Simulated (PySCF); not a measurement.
Caution: the highest occupied level lies above zero, a sign of self-interaction error, common for anions with PBE; the finite basis keeps the electron on the molecule, so the value depends on the basis.

## C6H6B, SMILES `[BH-]c1ccccc1` (charge -1, multiplicity 3)

Computed with PySCF 2.14.0 with PBE-D3(BJ)/def2-TZVPD // PBE-D3(BJ)/def2-SVPD.

- highest occupied spin orbital: 1.53 eV
- total energy: -256.7874 Ha
- cost: roughly 17 core-minutes

Bonds (Å): B1–C2 1.518, B1–H8 1.226, C2–C3 1.446, C2–C7 1.449, C3–C4 1.395, C3–H9 1.103, C4–C5 1.417, C4–H10 1.104, C5–C6 1.417, C5–H11 1.101, C6–C7 1.395, C6–H12 1.104, C7–H13 1.103. Angles (°): C2–B1–H8 127.9, B1–C2–C3 123.9, B1–C2–C7 122.1, C3–C2–C7 114.0, C2–C3–C4 123.0, C2–C3–H9 117.7, C4–C3–H9 119.3, C3–C4–C5 121.1, C3–C4–H10 119.3, C5–C4–H10 119.5, C4–C5–C6 117.8, C4–C5–H11 121.1, C6–C5–H11 121.1, C5–C6–C7 121.0, C5–C6–H12 119.6, C7–C6–H12 119.4, C2–C7–C6 123.0, C2–C7–H13 118.0, C6–C7–H13 119.0.
Charge -1, spin multiplicity 3.
